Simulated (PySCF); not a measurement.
**Telling isomers of C6H6F2 apart by NMR**

Isolated molecule, one conformer, one averaged value for each set of equivalent atoms, non-relativistic Hamiltonian. PBE0/pcSseg-1 with gauge-including orbitals; GFN2-xTB structure; B3LYP/pcJ-1 coupling constants (spin–dipole term left out of most H,H and C,H couplings); PySCF.

Chemical shifts δ = σref − σ; TMS for $^{1}$H and $^{13}$C, all at this level. Multiplet labels drop J under 1 Hz and among equivalent protons, and merge close values. Unscaled 3J(H,H) run several per cent high. Splittings of carbon signals by F and P are missing where no couplings were computed. Where no couplings were computed, multiplicities follow the n + 1 count of equivalent neighbours, and m marks all less simple cases (inequivalent or close neighbours, rings, F or P nearby). One-bond C–F couplings are unscaled and too large by tens of Hz. Shifts are as computed. Against solution values, carbons near 30 ppm lie about +3 ppm off and those near 130 ppm about +5 ppm. Of 1309 compounds with measured shifts, 239 miss one by over three times the rms of a fit or turn the order of signals round; such compounds aren't used in these exercises.

(1) Tabulate the signals of `F[C@]12C=C[C@](F)(C1)C2`, `C=C/C(F)=C/C=C/F`, `C=C[C@]1(F)C=C(F)C1`, `FC1=C(F)CC=CC1` and their relative energies.

(2) What is the quickest way to tell F[C@]12C=C[C@](F)(C1)C2 from C=C[C@]1(F)C=C(F)C1?

(3) What is the quickest way to tell C=C/C(F)=C/C=C/F from FC1=C(F)CC=CC1?

(4) What is the quickest way to tell C=C/C(F)=C/C=C/F from C=C[C@]1(F)C=C(F)C1?

Results:

(1) 
| SMILES | carbon types | δC | δH | E rel. (kcal/mol) |
| --- | --- | --- | --- | --- |
| F[C@]12C=C[C@](F)(C1)C2 | 2×C 2×CH 2×CH2 | 149.2, 91.0, 79.2 | 6.93 (dd, 2H), 3.26 (m, 2H), 2.95 (m, 2H) | 24.4 |
| C=C/C(F)=C/C=C/F | 1×C 4×CH 1×CH2 | 167.4, 162.9, 136.2, 123.1, 114.5, 112.0 | 7.15 (m, 1H), 6.80 (m, 1H), 6.29 (m, 1H), 6.01 (m, 1H), 5.58 (m, 1H), 5.35 (m, 1H) | 15.5 |
| C=C[C@]1(F)C=C(F)C1 | 2×C 2×CH 2×CH2 | 170.2, 145.7, 122.2, 118.6, 90.0, 51.0 | 5.99 (m, 1H), 5.98 (m, 1H), 5.65 (m, 1H), 5.14 (m, 1H), 3.34 (m, 1H), 2.92 (m, 1H) | 26.5 |
| FC1=C(F)CC=CC1 | 2×C 2×CH 2×CH2 | 149.4, 130.2, 33.3 | 5.83 (m, 2H), 3.23 (m, 4H) | 0.0 |

Energies are electronic energies at PBE0/pcSseg-1 on these geometries, without zero-point or thermal terms, each for the one conformer computed, which needn't be the lowest.

(2) Count the carbon signals: 3 against 6. The first has an sp3 CH2 in a ring at 79.2 ppm, the second a fully substituted alkene carbon (C) at 170.2 ppm. Their most deshielded carbons lie at 149.2 and 170.2 ppm. In the proton spectra the most deshielded non-exchanging signals are 6.93 (dd, J = 4.5, 3.3 Hz, 2H) and 5.99 (m, 1H).

(3) Count the carbon signals: 6 against 3. The first has a terminal =CH2 carbon at 123.1 ppm, the second an allylic sp3 CH2 at 33.3 ppm. Their most deshielded carbons lie at 167.4 and 149.4 ppm. In the proton spectra the most deshielded non-exchanging signals are 7.15 (m, 1H) and 5.83 (m, 2H).

(4) Both give the same number of carbon signals, but DEPT or the intensities differ. The first has an alkene CH at 162.9 ppm, the second an allylic fully substituted sp3 carbon bonded to F (C) at 90.0 ppm. Their most deshielded carbons lie at 167.4 and 170.2 ppm. In the proton spectra the most deshielded non-exchanging signals are 7.15 (m, 1H) and 5.99 (m, 1H).

Wall time of the runs with 14 atoms in the input: PBE0/pcSseg-1 NMR shielding (4 runs), 16 to 26 s each; B3LYP/pcJ-1 indirect spin-spin coupling, 61 s. They ran on one thread of Arm Neoverse V1 or Arm Neoverse V2. This isn't a like-for-like benchmark. The hosts were shared with other jobs, which can slow a run.
